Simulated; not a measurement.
Ionisation ladder of thorium, from Th I to Th XII. Each ion is in the ground configuration listed by NIST, and IE = E(next ion) - E(this ion). Method: Dirac Kohn-Sham, PBE, spin-unpolarised, spherical densities, finite nucleus; open shells fill j = l - 1/2 first; Fermi nuclear charge, rms radius 5.7848 fm; computed with a radial shooting solver on a logarithmic mesh with Libxc functionals.

[
 {"species": "Th I", "configuration": "[Rn] 6d2 7s2", "E (hartree)": "-26522.1397", "IE, Delta-SCF (eV)": "6.435", "-e(HOMO) (eV)": "3.263", "HOMO": "6d3/2", "<r> HOMO (bohr)": "3.08", "IE, NIST (eV)": "6.307", "kind": "exp.", "error (eV)": "+0.128"},
 {"species": "Th II", "configuration": "[Rn] 6d1 7s2", "E (hartree)": "-26521.9033", "IE, Delta-SCF (eV)": "11.832", "-e(HOMO) (eV)": "9.813", "HOMO": "6d3/2", "<r> HOMO (bohr)": "2.80", "IE, NIST (eV)": "12.1", "kind": "exp.", "error (eV)": "-0.268"},
 {"species": "Th III", "configuration": "[Rn] 5f1 6d1", "E (hartree)": "-26521.4684", "IE, Delta-SCF (eV)": "17.842", "-e(HOMO) (eV)": "13.725", "HOMO": "5f5/2", "<r> HOMO (bohr)": "1.64", "IE, NIST (eV)": "18.32", "kind": "semi-emp.", "error (eV)": "-0.478"},
 {"species": "Th IV", "configuration": "[Rn] 5f1", "E (hartree)": "-26520.8128", "IE, Delta-SCF (eV)": "29.403", "-e(HOMO) (eV)": "22.824", "HOMO": "5f5/2", "<r> HOMO (bohr)": "1.57", "IE, NIST (eV)": "28.65", "kind": "exp.", "error (eV)": "+0.755"},
 {"species": "Th V", "configuration": "[Rn]", "E (hartree)": "-26519.7322", "IE, Delta-SCF (eV)": "58.605", "-e(HOMO) (eV)": "52.766", "HOMO": "6p3/2", "<r> HOMO (bohr)": "1.86", "IE, NIST (eV)": "58", "kind": "theory", "error (eV)": "+0.605"},
 {"species": "Th VI", "configuration": "[Hg] 6p5", "E (hartree)": "-26517.5785", "IE, Delta-SCF (eV)": "70.553", "-e(HOMO) (eV)": "64.514", "HOMO": "6p3/2", "<r> HOMO (bohr)": "1.82", "IE, NIST (eV)": "69", "kind": "theory", "error (eV)": "+1.453"},
 {"species": "Th VII", "configuration": "[Hg] 6p4", "E (hartree)": "-26514.9858", "IE, Delta-SCF (eV)": "82.869", "-e(HOMO) (eV)": "76.653", "HOMO": "6p3/2", "<r> HOMO (bohr)": "1.78", "IE, NIST (eV)": "82", "kind": "theory", "error (eV)": "+0.869"},
 {"species": "Th VIII", "configuration": "[Hg] 6p3", "E (hartree)": "-26511.9404", "IE, Delta-SCF (eV)": "95.517", "-e(HOMO) (eV)": "89.140", "HOMO": "6p3/2", "<r> HOMO (bohr)": "1.74", "IE, NIST (eV)": "95", "kind": "theory", "error (eV)": "+0.517"},
 {"species": "Th IX", "configuration": "[Hg] 6p2", "E (hartree)": "-26508.4302", "IE, Delta-SCF (eV)": "119.63", "-e(HOMO) (eV)": "112.50", "HOMO": "6p1/2", "<r> HOMO (bohr)": "1.56", "IE, NIST (eV)": "118", "kind": "theory", "error (eV)": "+1.6"},
 {"species": "Th X", "configuration": "[Hg] 6p1", "E (hartree)": "-26504.0340", "IE, Delta-SCF (eV)": "134.08", "-e(HOMO) (eV)": "126.80", "HOMO": "6p1/2", "<r> HOMO (bohr)": "1.53", "IE, NIST (eV)": "133", "kind": "theory", "error (eV)": "+1.1"},
 {"species": "Th XI", "configuration": "[Hg]", "E (hartree)": "-26499.1065", "IE, Delta-SCF (eV)": "168.92", "-e(HOMO) (eV)": "160.98", "HOMO": "6s1/2", "<r> HOMO (bohr)": "1.41", "IE, NIST (eV)": "165", "kind": "theory", "error (eV)": "+3.9"},
 {"species": "Th XII", "configuration": "[Xe] 4f14 5d10 6s1", "E (hartree)": "-26492.8986", "IE, Delta-SCF (eV)": "185.01", "-e(HOMO) (eV)": "176.92", "HOMO": "6s1/2", "<r> HOMO (bohr)": "1.39", "IE, NIST (eV)": "181", "kind": "theory", "error (eV)": "+4.0"}
]

Reference values: NIST Atomic Spectra Database (exp. = measured, semi-emp. = semi-empirical, theory = theoretical value adopted there). Errors are taken from the NIST values before rounding. The ionisation energy per charge of the ion left behind rises most, in proportion, at Th V ([Rn]), from 7.351 to 11.721 eV. Against the entries that are not theoretical the mean signed error is 0.0 % and the largest +2.6 %. Spin polarisation and multiplet splitting are left out, so open shells lie too high by an amount that depends on their filling.

Beside tabulated values, note that spin-unpolarised runs miss the spin-polarisation part of the exchange energy of open shells.

Run times: 13 timed runs behind this took 0.24 to 6 s of wall time each (median 0.27 s), on one thread (processor not recorded).
